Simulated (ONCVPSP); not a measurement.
## phosphorus ONCV: all-electron and pseudo phase curves

ONCVPSP 4.0.1 input, shortened (lines: element, Z, core and valence counts, functional; n l f; lmax; l rc ep ncon nbas qcut; lloc lpopt rc5 dvloc0; l nproj debl; icmod fcfact rcfact), PBEsol, non-relativistic:

```
  P 15.00    3    2  -116133      upf
    1    0    2.00
    2    0    2.00
    2    1    6.00
    3    0    2.00
    3    1    2.00
    2
    0    1.40    0.00    3    8    5.30
    1    1.65    0.00    5    8    5.80
    2    1.40    0.08    4    7    8.20
    4    5    1.05    1.00
    0    3    3.20
    1    2    2.70
    2    3    0.40
    3    5.50    1.60
```

The phase is arctan(r·R′/R) of the radial function R(r), unwrapped; energies in Ha, scanned from -2 to 5 Ha. A pole is an energy at which the radial function vanishes at the test radius. The pseudo phase is shifted by a multiple of π to meet the all-electron one at the reference energy, and phase errors are pseudo minus all-electron; the curves can meet again beyond the range given. Levels narrower than the energy grid can be missing from the lists of poles.

Problem. For each channel, where are the poles, and over which energies does the pseudopotential scatter like the atom?

Solution.

```csv
channel,radius (bohr),reference energy (Ha),"poles, all-electron","poles, pseudo",unbroken range about the reference energy with phases within 0.05 rad,phase error 1 Ha above the reference energy (rad)
s,1.42,-0.85,3.33,3.32,the whole range,-0.000
p,1.68,-0.52,1.85,1.85,below 4.2,-0.001
d,1.42,0.08,3.16,3.16,the whole range,+0.000
```

Note: no bound ghost flagged; GHOST(+) flagged for d at 15.3 eV, s at 226.4 eV.

Phases in the s channel:

```json
{"E (Ha)": "-1.98", "all-electron": "0.519", "pseudo": "0.517"}
{"E (Ha)": "-1.80", "all-electron": "0.381", "pseudo": "0.379"}
{"E (Ha)": "-1.62", "all-electron": "0.219", "pseudo": "0.217"}
{"E (Ha)": "-1.44", "all-electron": "0.035", "pseudo": "0.035"}
{"E (Ha)": "-1.26", "all-electron": "-0.160", "pseudo": "-0.160"}
{"E (Ha)": "-1.08", "all-electron": "-0.353", "pseudo": "-0.353"}
{"E (Ha)": "-0.90", "all-electron": "-0.531", "pseudo": "-0.531"}
{"E (Ha)": "-0.72", "all-electron": "-0.687", "pseudo": "-0.687"}
{"E (Ha)": "-0.54", "all-electron": "-0.819", "pseudo": "-0.819"}
{"E (Ha)": "-0.36", "all-electron": "-0.928", "pseudo": "-0.928"}
{"E (Ha)": "-0.18", "all-electron": "-1.018", "pseudo": "-1.018"}
{"E (Ha)": "0.00", "all-electron": "-1.093", "pseudo": "-1.093"}
{"E (Ha)": "0.18", "all-electron": "-1.156", "pseudo": "-1.156"}
{"E (Ha)": "0.36", "all-electron": "-1.209", "pseudo": "-1.209"}
{"E (Ha)": "0.54", "all-electron": "-1.254", "pseudo": "-1.254"}
{"E (Ha)": "0.72", "all-electron": "-1.293", "pseudo": "-1.293"}
{"E (Ha)": "0.90", "all-electron": "-1.327", "pseudo": "-1.327"}
{"E (Ha)": "1.08", "all-electron": "-1.357", "pseudo": "-1.357"}
{"E (Ha)": "1.26", "all-electron": "-1.383", "pseudo": "-1.383"}
{"E (Ha)": "1.44", "all-electron": "-1.407", "pseudo": "-1.407"}
{"E (Ha)": "1.62", "all-electron": "-1.429", "pseudo": "-1.429"}
{"E (Ha)": "1.80", "all-electron": "-1.448", "pseudo": "-1.448"}
{"E (Ha)": "1.98", "all-electron": "-1.466", "pseudo": "-1.466"}
{"E (Ha)": "2.16", "all-electron": "-1.483", "pseudo": "-1.483"}
{"E (Ha)": "2.34", "all-electron": "-1.499", "pseudo": "-1.499"}
{"E (Ha)": "2.52", "all-electron": "-1.513", "pseudo": "-1.513"}
{"E (Ha)": "2.70", "all-electron": "-1.527", "pseudo": "-1.527"}
{"E (Ha)": "2.88", "all-electron": "-1.540", "pseudo": "-1.540"}
{"E (Ha)": "3.06", "all-electron": "-1.553", "pseudo": "-1.553"}
{"E (Ha)": "3.24", "all-electron": "-1.565", "pseudo": "-1.565"}
{"E (Ha)": "3.42", "all-electron": "-1.577", "pseudo": "-1.577"}
{"E (Ha)": "3.60", "all-electron": "-1.589", "pseudo": "-1.589"}
{"E (Ha)": "3.78", "all-electron": "-1.600", "pseudo": "-1.600"}
{"E (Ha)": "3.96", "all-electron": "-1.611", "pseudo": "-1.611"}
{"E (Ha)": "4.14", "all-electron": "-1.623", "pseudo": "-1.623"}
{"E (Ha)": "4.32", "all-electron": "-1.634", "pseudo": "-1.634"}
{"E (Ha)": "4.50", "all-electron": "-1.646", "pseudo": "-1.646"}
{"E (Ha)": "4.68", "all-electron": "-1.657", "pseudo": "-1.657"}
{"E (Ha)": "4.86", "all-electron": "-1.670", "pseudo": "-1.670"}
```

Cost: the ONCVPSP run behind this needed 3.5 s (wall time) on one thread (processor not recorded).
